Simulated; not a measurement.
All-electron atom: the francium ion Fr3+ in [Hg] 6p3 5f1 (not the ground configuration).

Method: Dirac Kohn-Sham, OLYP, spin-unpolarised, spherical densities, finite nucleus; open shells are shared between the two j in proportion to 2j + 1; Fermi nuclear charge, rms radius 5.6951 fm; computed with a radial shooting solver on a logarithmic mesh with Libxc functionals.

Energy parts (eV):
part                       energy
total                  -661878.77
kinetic                 787894.49
electron-nucleus      -1686542.78
Hartree                 248751.18
exchange-correlation    -11981.67

Orbitals (lengths in bohr, moments of r in powers of bohr; <r^-3> diverges for s and p1/2):
| orbital | occ. | eigenvalue (eV) | <r^-3> | small-component weight |
|---|---|---|---|---|
| 1s1/2 | 2 | -101121.4 | - | 1.12e-01 |
| 2s1/2 | 2 | -18514.29 | - | 2.61e-02 |
| 2p1/2 | 2 | -17833.63 | - | 2.62e-02 |
| 2p3/2 | 4 | -14925.55 | 28870 | 2.26e-02 |
| 3s1/2 | 2 | -4589.270 | - | 8.87e-03 |
| 3p1/2 | 2 | -4277.740 | - | 8.83e-03 |
| 3p3/2 | 4 | -3617.661 | 6992 | 7.78e-03 |
| 3d3/2 | 4 | -3110.185 | 1238 | 7.68e-03 |
| 3d5/2 | 6 | -2972.434 | 981.8 | 7.40e-03 |
| 4s1/2 | 2 | -1131.863 | - | 3.14e-03 |
| 4p1/2 | 2 | -993.5292 | - | 3.05e-03 |
| 4p3/2 | 4 | -826.3269 | 1784 | 2.64e-03 |
| 4d3/2 | 4 | -601.9831 | 291.9 | 2.44e-03 |
| 4d5/2 | 6 | -570.8197 | 225.7 | 2.34e-03 |
| 4f5/2 | 6 | -277.1520 | 53.14 | 1.99e-03 |
| 4f7/2 | 8 | -269.4935 | 50.06 | 1.95e-03 |
| 5s1/2 | 2 | -249.1161 | - | 9.35e-04 |
| 5p1/2 | 2 | -198.1726 | - | 8.46e-04 |
| 5p3/2 | 4 | -162.2234 | 380.6 | 7.13e-04 |
| 5d3/2 | 4 | -88.4467 | 48.03 | 5.29e-04 |
| 5d5/2 | 6 | -83.4174 | 36.55 | 5.00e-04 |
| 5f5/2 | 0.428571 | -16.6971 | 2.084 | 1.33e-04 |
| 5f7/2 | 0.571429 | -16.4217 | 1.902 | 1.27e-04 |
| 6s1/2 | 2 | -54.6023 | - | 2.09e-04 |
| 6p1/2 | 1 | -40.9678 | - | 1.64e-04 |
| 6p3/2 | 2 | -35.3886 | 58.50 | 1.35e-04 |

The highest occupied level is 5f7/2 at -16.422 eV. The density falls to 0.001 e/bohr^3 at r = 3.88 bohr.

Time and hardware: the calculation behind this took 0.25 s of wall time on one thread (processor not recorded).
